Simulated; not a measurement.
`[CH3][GeH]([SH])[Cl]` + H–F → `[CH3][GeH]([F])[SH]` + HCl at 400 K and 1 bar (ligand exchange at a Ge–Cl bond).

Isolated molecules relaxed with PBE0-D4/def2-TZVP; ΔE leaves out vibrations. CCSD(T)/CBS is the MP2 limit (def2-TZVPP, def2-QZVPP) plus CCSD(T) − MP2 in def2-TZVPP, frozen cores. This one scheme is used for every species. For Ge outer-core shells are correlated without core-valence functions, which leaves a few kJ/mol of doubt a bond. Scalar relativity is left out up to krypton. One conformer a species, not always the lowest.

| species | CCSD(T)/CBS energy (Eh) | H − E (kJ/mol) | S (J/(mol·K)) |
| --- | --- | --- | --- |
| `[CH3][GeH]([SH])[Cl]` | -2974.80654 | 179.3 | 391.9 |
| H–F | -100.39570 | 36.5 | 182.2 |
| `[CH3][GeH]([F])[SH]` | -2614.81526 | 180.5 | 380.2 |
| HCl | -460.38127 | 29.6 | 195.4 |

H − E and S are ideal-gas, rigid-rotor, harmonic terms from PBE0-D4/def2-TZVP, for one conformer and one mirror image of each species. 1 Eh = 2625.50 kJ/mol, R = 8.31446 J/(mol·K).

Q: By hand: ΔE, ΔH, ΔS and ΔG.

A: ΔE = (-2614.81526) + (-460.38127) − (-2974.80654) − (-100.39570) = 0.00571 Eh = 15.0 kJ/mol. Δ(H − E) = 180.5 + 29.6 − 179.3 − 36.5 = -5.7, so ΔH = 9.3 kJ/mol. ΔS = 380.2 + 195.4 − 391.9 − 182.2 = 1.5 J/(mol·K). ΔG = 9.3 − 400 × (1.5)/1000 = 8.7 kJ/mol.

Q: By hand: the equilibrium constant, and the temperature at which ΔG would vanish if ΔH and ΔS stayed fixed.

A: log₁₀ K = −ΔG/(RT ln 10) = -1.1. ΔG = 0 at ΔH/ΔS = 6200 K, far beyond where these terms or the molecules hold.

The number of gas molecules stays the same, so ΔS is small and ΔH decides. A doubt of 5 kJ/mol in ΔE shifts log₁₀ K by 0.7 here. Other conformers and mirror images would add mixing entropy, several J/(mol·K) or more a flexible species. These are equilibria of isolated gas molecules and say nothing of rates. Largest T1 diagnostic: 0.011 (customary marks: 0.02 for closed shells, 0.045 for open ones).

Wall-clock times of runs on species here (2 to 9 atoms): CCSD(T)/def2-QZVPP single point (2 runs), 0.75 to 0.95 s each on 2 threads; PBE0-D4/def2-TZVP vibrational analysis (4 runs), 1.2 to 62 s each on 2 to 4 threads, plus one NVIDIA H100 GPU for one of the runs. They ran on AMD EPYC 7R13 or Intel Xeon Platinum 8581C (where recorded). Some hosts and some GPUs were shared with other jobs. The program was a development build.
